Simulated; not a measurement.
A set of 12 reactions (redistribution), with CCSD(T)/CBS values in kJ/mol:

```json
{"reaction": "`[NH2][SnH2][F]` + `N#CB(F)Cl` → `N#[C][SnH2][F]` + `NB(F)Cl`", "ΔE": "-101.9"}
{"reaction": "`S[SiH2][TeH]` + `[OH][AlH][NH][SiH3]` → `[SiH3][NH][AlH][TeH]` + `O[SiH2]S`", "ΔE": "-21.4"}
{"reaction": "`[CH3][GeH2][AlH][C]#N` + `BCCl` → `B[CH2][GeH2][CH3]` + `N#[C][AlH][Cl]`", "ΔE": "-217.7"}
{"reaction": "`C[SiH2]BBr` + `F[SiH2]S[SiH2]Cl` → `Cl[SiH2]BBr` + `C[SiH2]S[SiH2]F`", "ΔE": "-2.6"}
{"reaction": "`C[O][Y]([NH2])[NH2]` + `[OH][Ti]([F])([F])[SeH]` → `[NH2][Y]([NH2])[OH]` + `C[O][Ti]([F])([F])[SeH]`", "ΔE": "-21.2"}
{"reaction": "`C[O][Y]([NH2])[NH2]` + `[CH3][Hf]([Cl])([Cl])[Cl]` → `[CH3][Y]([NH2])[NH2]` + `C[O][Hf]([Cl])([Cl])[Cl]`", "ΔE": "8.5"}
{"reaction": "`[OH][GeH]([OH])[Cl]` + `COB(N)O` → `C[O][GeH]([OH])[OH]` + `NB(O)Cl`", "ΔE": "61.0"}
{"reaction": "`[NH2][SnH2][F]` + `C=C[CH2][InH][Cl]` → `C=C[CH2][SnH2][F]` + `[NH2][InH][Cl]`", "ΔE": "-8.9"}
{"reaction": "`CN[SiH3]` + `NC[O][InH2]` → `CN[SiH2]CN` + `[OH][InH2]`", "ΔE": "-48.6"}
{"reaction": "`CC[N](C)[Zr]([OH])([F])[O]C` + `C#[C][Al]([Cl])[Cl]` → `C#[C][Zr]([OH])([F])[O]C` + `CC[N](C)[Al]([Cl])[Cl]`", "ΔE": "2.1"}
{"reaction": "`O=C=N[SiH](F)Cl` + `CBS` → `C[SiH](Cl)N=C=O` + `FBS`", "ΔE": "15.6"}
{"reaction": "`C[Se][AlH][BH]S` + `COB(O)O` → `C[Se]B(O)O` + `C[O][AlH][BH]S`", "ΔE": "62.2"}
```

Isolated molecules relaxed with PBE0-D4/def2-TZVP; ΔE leaves out vibrations. CCSD(T)/CBS is the MP2 limit (def2-TZVPP, def2-QZVPP) plus CCSD(T) − MP2 in def2-TZVPP, frozen cores. This one scheme is used for every species. DFT in def2-TZVPP. Elements past krypton have def2 core potentials. For Br, Ge, Hf, In, Se, Sn, Te, Ti, Y, Zr outer-core shells are correlated without core-valence functions, which leaves a few kJ/mol of doubt a bond. Scalar relativity is left out up to krypton. Each species was taken in one conformer, which may not be the lowest.

Task: Give the mean, mean absolute and largest difference (level minus CCSD(T)/CBS, kJ/mol) for: PBE-D4, PBE0-D4, ωB97X-V, ωB97M-V, B2PLYP, PBE, PBE0, HF/def2-TZVPP, MP2/def2-TZVPP, CCSD(T)/def2-TZVPP, HF/def2-QZVPP, SCS-MP2/def2-QZVPP, HF/CBS(def2), CCSD/CBS(def2). (Estimate.)

Result: The calculation gave: 
```csv
level,mean,mean absolute,largest
PBE-D4,2.8,4.7,18.4
PBE0-D4,1.6,3.5,12.4
ωB97X-V,0.2,3.2,8.9
ωB97M-V,-0.4,2.3,-5.3
B2PLYP,0.3,2.7,7.8
PBE,3.1,5.4,20.5
PBE0,1.8,4.2,14.0
HF/def2-TZVPP,0.1,8.7,17.7
MP2/def2-TZVPP,-2.5,2.9,-14.1
CCSD(T)/def2-TZVPP,-0.8,1.9,4.7
HF/def2-QZVPP,0.4,8.6,17.5
SCS-MP2/def2-QZVPP,-1.0,1.8,-5.5
HF/CBS(def2),0.5,8.6,17.5
CCSD/CBS(def2),0.1,1.2,-2.9
```

The largest T1 diagnostic in the set is 0.023, for `[OH][Ti]([F])([F])[SeH]` (customary mark 0.02).

CCSD(T)/CBS is a level of theory with its own doubt, and the functionals carry their triple-zeta basis error, so these figures describe this set and don't rank the functionals.

Wall-clock times of runs on species here (5 to 21 atoms): PBE-D4/def2-TZVPP single point (46 runs), 0.7 to 15 s each on 2 to 4 threads, plus one NVIDIA H100 GPU for 4 of the runs; B97M-V/def2-TZVPP single point (33 runs), 1.7 to 28 s each on 2 to 4 threads, plus one NVIDIA H100 GPU for 2 of the runs; MP2/def2-QZVPP single point (39 runs), 3.7 to 82 s each on 2 to 4 threads, plus one NVIDIA H100 GPU for 8 of the runs; PBE0-D4/def2-TZVP vibrational analysis (31 runs), 15 s to 7 min each on 2 to 4 threads, plus one NVIDIA H100 GPU for one of the runs. They ran on various AMD EPYC, Arm Neoverse and Intel Xeon processors (where recorded). Some hosts and some GPUs were shared with other jobs. The program was a development build.
